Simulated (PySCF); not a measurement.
Isomers of CH9ClSi3. Method used: TDDFT B3LYP/def2-SVPD, vertical, gas phase, core orbitals frozen in the response in PySCF. Geometries: PBE0-D3(BJ)/def2-SVP; one conformer of each isolated species. Triplets are in the Tamm–Dancoff approximation. 'Strongest' means the level of largest summed f among the lowest 10 singlets; it needn't be the same kind of state in each.

Problem. Rank by computed HOMO energy, lowest first.
A. `[Si@@H]([SiH3])(Cl)[SiH2]C`
B. `[SiH2](CCl)[SiH2][SiH3]`
C. `[SiH3]C([SiH3])([SiH3])Cl`
D. `[SiH3]C([SiH3])[SiH2]Cl`
E. `C[SiH2][SiH2][SiH2]Cl`

Solution. D (-8.51 eV), C (-8.01 eV), B (-7.79 eV), E (-7.65 eV), A (-7.46 eV).

```
                   SMILES  HOMO (eV)  first f ≥ 0.01 (nm)  f (strongest)  strongest (eV)  S1 (eV)  f (S1)       S1 mainly
  [SiH3]C([SiH3])[SiH2]Cl      -8.51                  175           0.06            7.97     7.07   0.013       H→L (94%)
[SiH3]C([SiH3])([SiH3])Cl      -8.01                  167           0.13            7.43     5.91   0.007  H-1/H→L (≥96%)
    [SiH3][SiH2][SiH2]CCl      -7.79                  195           0.11            7.22     6.34   0.076     H-1→L (48%)
    C[SiH2][SiH2][SiH2]Cl      -7.65                  212           0.20            7.23     5.85   0.024       H→L (92%)
  C[SiH2][Si@H]([SiH3])Cl      -7.46                  202           0.12            6.65     5.41   0.002       H→L (98%)
```

H and L stand for HOMO and LUMO. A slash joins orbitals within 0.01 eV of each other, whose weights are summed (≥ marks a lower bound).

- `[SiH3]C([SiH3])[SiH2]Cl`: Löwdin shares by element: HOMO chlorine 36%, carbon 23%, silicon 19% or more (atoms not listed hold the other 21%); LUMO silicon 35% or more, chlorine 20%, hydrogen 8% or more (atoms not listed hold the other 36%).
- `[SiH3]C([SiH3])([SiH3])Cl`: Löwdin shares by element: HOMO (one of a set within 0.03 eV) chlorine 49%, carbon 22%, silicon 17% or more; LUMO chlorine 38%, carbon 22%, silicon 16% or more (atoms not listed hold the other 24%).
- `[SiH3][SiH2][SiH2]CCl`: Löwdin shares by element: HOMO silicon 75%, hydrogen 5% or more (atoms not listed hold the other 20%); LUMO silicon 46%, chlorine 14% (atoms not listed hold the other 40%).
- `C[SiH2][SiH2][SiH2]Cl`: Löwdin shares by element: HOMO silicon 67%, chlorine 11% (atoms not listed hold the other 22%); LUMO silicon 49% or more, chlorine 19%, hydrogen 7% or more (atoms not listed hold the other 25%).
- `C[SiH2][Si@H]([SiH3])Cl`: Löwdin shares by element: HOMO silicon 59%, chlorine 23% (atoms not listed hold the other 18%); LUMO silicon 55%, chlorine 17% (atoms not listed hold the other 28%).

Run times: 5 timed runs behind this (TDDFT B3LYP/def2-SVPD; inputs of 14 atoms) took 53 s to 5.5 min of wall time each (median 2.3 min), on one thread of various Arm Neoverse processors. The hosts were shared, so the times are rough.
